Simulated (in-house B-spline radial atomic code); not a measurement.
Ionisation energies along the 103-electron series, configuration [Rn] 5f14 6d3, as differences of self-consistent energies. NIST's values go from ground level to ground level; the uncertainty of those that are theory runs from under 0.1 % in few-electron ions to several per cent in heavy many-electron ones. Computed with an all-electron radial atomic-structure program (B-spline basis): non-relativistic Hartree-Fock, average of the configuration, point nuclei.

For ions that NIST doesn't list, the configuration is carried over from the isoelectronic series.

This level leaves out relativity, spin-orbit splitting included, which matters for heavy ions.

```tsv
ion	configuration after	ionisation energy (eV)	IE/(q+1)² (eV)	-ε less Coulomb ΔSCF (eV)	tabulated value (eV)	tabulated kind	computed minus tabulated (eV)
Sg3+	[Rn] 5f14 6d2	35.24	2.2027	0.53182	35.5	semi-empirical	-0.26
Bh4+	[Rn] 5f14 6d2	49.21	1.9685	0.52013	49	semi-empirical	0.21
Hs5+	[Rn] 5f14 6d2	64.39	1.7887	0.51317	64	semi-empirical	0.39
Mt6+	[Rn] 5f14 6d2	?	?	?	-	-	-
Ds7+	[Rn] 5f14 6d2	?	?	?	-	-	-
Rg8+	[Rn] 5f14 6d2	116.47	1.4379	0.50349	-	-	-
Cn9+	[Rn] 5f14 6d2	135.87	1.3587	0.50213	-	-	-
Fl11+	[Rn] 5f14 6d2	177.53	1.2328	0.50092	-	-	-
Mc12+	[Rn] 5f14 6d2	?	?	?	-	-	-
Lv13+	[Rn] 5f14 6d2	222.89	1.1372	0.5011	-	-	-
Ts14+	[Rn] 5f14 6d2	246.93	1.0975	0.50157	-	-	-
Og15+	[Rn] 5f14 6d2	271.85	1.0619	0.50222	-	-	-
```

(1) Fill in the row of Mt6+.

(2) Fill in the row of Ds7+.

(3) Fill in the row of Mc12+.

(4) How far is this level of theory from the measured and semi-empirical values?

Results:

(1) ionisation energy (eV): 80.70; IE/(q+1)² (eV): 1.6469; -ε less Coulomb ΔSCF (eV): 0.50864.

(2) ionisation energy (eV): 98.07; IE/(q+1)² (eV): 1.5324; -ε less Coulomb ΔSCF (eV): 0.50557.

(3) ionisation energy (eV): 199.75; IE/(q+1)² (eV): 1.182; -ε less Coulomb ΔSCF (eV): 0.50087.

(4) Over those 3 rows the differences run from -0.256 to +0.393 eV (mean absolute value 0.29 eV). The calculation leaves out relativity, correlation and, in open shells, the multiplet splittings that an average leaves out.

Timing: 24 timed runs behind this took 0.09 to 0.34 s of wall time each (median 0.16 s), on one thread (processor not recorded).
